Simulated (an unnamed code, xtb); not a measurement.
Stretching the Si3–H4 bond in GeH4Si (SMILES [SiH3][GeH]) (multiplicity 1 held, fragments rigid). Energies count from the point at 1.489 Å.
Geometry at that point (charge 0, multiplicity 1):
```json
[
 {"atom": "Ge", "x (Å)": "0.0269", "y (Å)": "0.6789", "z (Å)": "0.5501"},
 {"atom": "H", "x (Å)": "-0.4443", "y (Å)": "1.5532", "z (Å)": "-0.7038"},
 {"atom": "Si", "x (Å)": "-0.0212", "y (Å)": "-1.2964", "z (Å)": "-0.9339"},
 {"atom": "H", "x (Å)": "0.9083", "y (Å)": "-1.0877", "z (Å)": "-2.0778"},
 {"atom": "H", "x (Å)": "-1.3924", "y (Å)": "-1.4771", "z (Å)": "-1.4849"},
 {"atom": "H", "x (Å)": "0.3664", "y (Å)": "-2.5625", "z (Å)": "-0.2613"}
]
```

| level | energy at R = 4.764 Å (kcal/mol) | cost |
|---|---|---|
| GFN2-xTB | 86.12 | - |
| R-HF/def2-SVP | 161.84 | - |
| U-HF/def2-SVP | 66.41 | - |
| R-MP2/def2-SVP | 112.51 | - |
| U-MP2/def2-SVP | 78.83 | - |
| R-SCS-MP2/def2-SVP | 104.81 | - |
| U-SCS-MP2/def2-SVP | 81.40 | - |
| R-CCSD/def2-SVP | 92.82 | - |
| U-CCSD/def2-SVP | 81.68 | - |
| R-CCSD(T)/def2-SVP | 68.84 | - |
| U-CCSD(T)/def2-SVP | 81.24 | - |
| R-CCSDT/def2-SVP | 80.56 | - |
| R-CCSDT(Q)/def2-SVP | 80.14 | - |
| CASSCF(2,2)/def2-SVP | 79.20 | - |
| SC-NEVPT2 on CASSCF(2,2)/def2-SVP | 80.67 | ×1 |
| FIC-NEVPT4(SD) on CASSCF(2,2)/def2-SVP | 82.86 | ×1 |
| FIC-MRCISD on CASSCF(2,2)/def2-SVP | 83.66 | - |
| FIC-MRCISD+Q on CASSCF(2,2)/def2-SVP | 83.25 | ×1 |

The rows run from 66.41 (U-HF/def2-SVP) to 161.84 kcal/mol (R-HF/def2-SVP). In def2-SVP the value moves R-HF 161.84, R-MP2 112.51, R-CCSD 92.82, R-CCSD(T) 68.84, a shift of -93.00 from R-HF to R-CCSD(T). With the bond this far stretched, R-CCSD ends too high and R-CCSD(T) too low: both values are failures of these methods on a closed-shell reference, not the bond's true energy (R-CCSDT gives 80.56, U-CCSD(T) 81.24 and FIC-MRCISD+Q 83.25 kcal/mol).

R- and RO- levels are restricted; in cc, def2 and unpolarised 6-31G sets they are followed outwards from rest. Unrestricted levels (U-) break spin symmetry where that is lower. Active spaces are followed from a long bond inwards. Curves can end on different states.

Cores are frozen in the correlated methods. Filled d and f shells under p-block atoms count as core.

Doubts at one or more of the structures used: a restricted determinant that unrestricted orbitals would lower (R-HF/def2-SVP, R-MP2/def2-SVP, R-SCS-MP2/def2-SVP, R-CCSD/def2-SVP, R-CCSD(T)/def2-SVP, R-CCSDT/def2-SVP, R-CCSDT(Q)/def2-SVP); a spin-contaminated determinant (U-HF/def2-SVP, U-MP2/def2-SVP, U-SCS-MP2/def2-SVP, U-CCSD/def2-SVP, U-CCSD(T)/def2-SVP); other coupled-cluster roots lie near (R-CCSD/def2-SVP, R-CCSD(T)/def2-SVP, R-CCSDT/def2-SVP, R-CCSDT(Q)/def2-SVP); T1 above 0.05 (R-CCSD/def2-SVP, U-CCSD/def2-SVP, R-CCSD(T)/def2-SVP, U-CCSD(T)/def2-SVP, R-CCSDT/def2-SVP, R-CCSDT(Q)/def2-SVP).

Codes used: unnamed code (Gaussian orbitals); xtb for the GFN methods. Values without a source in brackets are computed. The GFN methods have no spin term and hold the electronic entropy of 300 K.

Costs are rough ratios of core time to FIC-NEVPT4(SD) on CASSCF(2,2)/def2-SVP (about 7 s over the structures, on one shared machine); a dash marks a level with no comparable run of its own.

The unnamed code is a program for electronic structure.
